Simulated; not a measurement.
Reactions of C₃H₇ClSi, SMILES `[SiH3]C=CCCl`.

Calculated with an electronic-structure code (gas phase, PBE0-D4/def2-TZVP geometries, no zero-point term in ΔE). CBS: MP2 limit from def2 TZ/QZ plus the TZ coupled-cluster correction, frozen cores. This one scheme is used for every species, atoms too. Double bonds are as drawn, so ΔE can hold a change between cis and trans. Functionals use def2-TZVPP. B3LYP here is the variant with VWN-RPA as its local correlation; programs differ in this. No spin–orbit coupling; open shells (•) take unrestricted orbitals. Spin–orbit coupling would lower the free atoms: a little for C, Cl, Si. Each species was taken in one conformer, which may not be the lowest.

| reaction | B2PLYP (kJ/mol) | B3LYP-D4 (kJ/mol) | CCSD/CBS(def2) (kJ/mol) | CCSD(T)/CBS(def2) (kJ/mol) |
| --- | --- | --- | --- | --- |
| `[SiH3]/C=C\CCl` → `[SiH3]/C=C/Cl` + `[CH2]` (triplet) | 417 | 421 | 419 | 429 |
| `[SiH3]/C=C\CCl` + `NBO` → `NBO[SiH3]` + `C=CCCl` | -98 | -94 | -97 | -94 |
| `[SiH3]/C=C\CCl` + H₂ → `C=C[SiH3]` + `CCl` | -56 | -49 | -55 | -49 |
| `[SiH3]/C=C\CCl` → 3 C• + Cl• + 7 H• + Si• | 4334 | 4383 | 4321 | 4383 |
| `[SiH3]/C=C\CCl` + ethanol → `OCCCCl` + `C=C[SiH3]` | 4 | 7 | 0 | 2 |
| `[SiH3]/C=C\CCl` + H₂ → `C=CCCl` + SiH₄ | -33 | -26 | -31 | -25 |
| `[SiH3]/C=C\CCl` → `C=CCCl` + `[SiH2]` | 225 | 227 | 225 | 231 |
| `[SiH3]/C=C\CCl` + acetic acid → `CC(=O)O[SiH3]` + `C=CCCl` | -88 | -84 | -88 | -86 |
| `[SiH3]/C=C\CCl` + `OB(F)F` → `FB(F)O[SiH3]` + `C=CCCl` | -96 | -92 | -96 | -92 |
| `[SiH3]/C=C\CCl` + `C[CH2][AlH2]` → `C[CH]([AlH2])CCl` + `C=C[SiH3]` | 5 | 5 | 2 | 1 |

Largest T1 diagnostic: 0.015, for `CC(=O)O`.

Wall times of runs on species here (2 to 13 atoms): PBE0-D4/def2-TZVPP single point (19 runs), 0.05 to 4.2 s each; PBE0-D4/def2-TZVP vibrational analysis (17 runs), 0.15 s to 3.3 min each. They ran on 2 to 4 threads of various AMD EPYC, Arm Neoverse and Intel Xeon processors (where recorded). Some hosts were shared with other jobs. The program was a development build.
